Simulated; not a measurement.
Reactions of BClH6Si2, SMILES `[SiH3][SiH2]BCl`.

Gas-phase electronic energies from the program, PBE0-D4/def2-TZVP geometries. CBS: MP2 limit from def2 TZ/QZ plus the TZ coupled-cluster correction, frozen cores. This one scheme is used for every species. For Ge outer-core shells are correlated without core-valence functions, which leaves a few kJ/mol of doubt a bond. Scalar relativity is left out up to krypton. One conformer a species, not always the lowest.

```
                                                                reaction  CCSD(T)/CBS(def2) (eV)
             `[SiH3][SiH2]BCl` + `SC1CO1` → `[SiH3]SC1CO1` + `[SiH3]BCl`                   -0.51
     `[SiH3][SiH2]BCl` + `CN[SiH2]Cl` → `[SiH3]CN[SiH2]Cl` + `[SiH3]BCl`                    0.25
           `[SiH3][SiH2]BCl` + `O[SiH3]` → `[SiH3]OBCl` + `[SiH3][SiH3]`                       ?
                       `[SiH3][SiH2]BCl` + NH₃ → `NBCl` + `[SiH3][SiH3]`                       ?
    `[SiH3][SiH2]BCl` + `[NH2][AlH2]` → `[AlH2][NH][SiH3]` + `[SiH3]BCl`                       ?
     `[SiH3][SiH2]BCl` + `BN[SiH2]F` → `BN([SiH3])[SiH2]F` + `[SiH3]BCl`                   -0.31
             `[SiH3][SiH2]BCl` + `BNC=C` → `BN(C=C)[SiH2][SiH3]` + `BCl`                   -0.42
`[SiH3][SiH2]BCl` + `[OH][GeH2][F]` → `[F][GeH2][O][SiH3]` + `[SiH3]BCl`                   -0.93
                   `[SiH3][SiH2]BCl` + `CBO` → `CBO[SiH2][SiH3]` + `BCl`                   -0.85
```

(1) Fill in the missing values. (Estimate.)

Largest T1 diagnostic: 0.014, for `[SiH3][SiH2]BCl`.

Answers

(1) Computed: `[SiH3][SiH2]BCl` + `O[SiH3]` → `[SiH3]OBCl` + `[SiH3][SiH3]`: -1.63 eV; `[SiH3][SiH2]BCl` + NH₃ → `NBCl` + `[SiH3][SiH3]`: -1.53 eV; `[SiH3][SiH2]BCl` + `[NH2][AlH2]` → `[AlH2][NH][SiH3]` + `[SiH3]BCl`: -0.44 eV.

Wall-clock times of runs on species here (4 to 16 atoms): PBE0-D4/def2-TZVP relaxation (22 runs), 2.4 s to 3.9 min each on 2 to 4 threads, plus one NVIDIA H100 GPU for one of the runs; PBE0-D4/def2-TZVP vibrational analysis (19 runs), 3.1 s to 4.1 min each on 2 to 4 threads, plus one NVIDIA H100 GPU for one of the runs. They ran on various AMD EPYC, Arm Neoverse and Intel Xeon processors (where recorded). Some hosts and some GPUs were shared with other jobs. The program was a development build.
